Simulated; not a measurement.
Basis-set series for C6H16ClNSn (`CC(C)(C)[NH][Sn]([CH3])([CH3])[Cl]`). Charge 0, multiplicity 1. Sn takes the def2 core potential. All single points use the PBE0-D4/def2-TZVP geometry. It is one conformer, not always the lowest.

```tsv
functional	basis	functions	energy (Eh)	HOMO (eV)	LUMO (eV)
PBE0-D4	def2-TZVPP	533	-967.23830	-6.65	-0.08
PBE0-D4	def2-QZVPP	1031	-967.27114	-6.68	-0.28
ωB97M-V	def2-TZVPP	533	-967.49163	-8.97	1.52
ωB97M-V	def2-QZVPP	1031	-967.52349	-9.00	0.98
```

(1) Give the rows for def2-SVP. (An estimate is asked.)

Results:

(1) The program gave:
```
functional     basis  functions  energy (Eh)  HOMO (eV)  LUMO (eV)
   PBE0-D4  def2-SVP        222   -966.74389      -6.50       0.29
   ωB97M-V  def2-SVP        222   -966.97820      -8.80       2.22
```

Positive LUMOs are unbound and depend on the basis.

Wall times of runs on this molecule (25 atoms): PBE0-D4/def2-SVP single point, 2.3 s; PBE0-D4/def2-TZVP relaxation, 45 s. They ran on one NVIDIA H100 GPU, with 6 threads (processor not recorded). Some GPUs were shared with other jobs. The program was a development build.
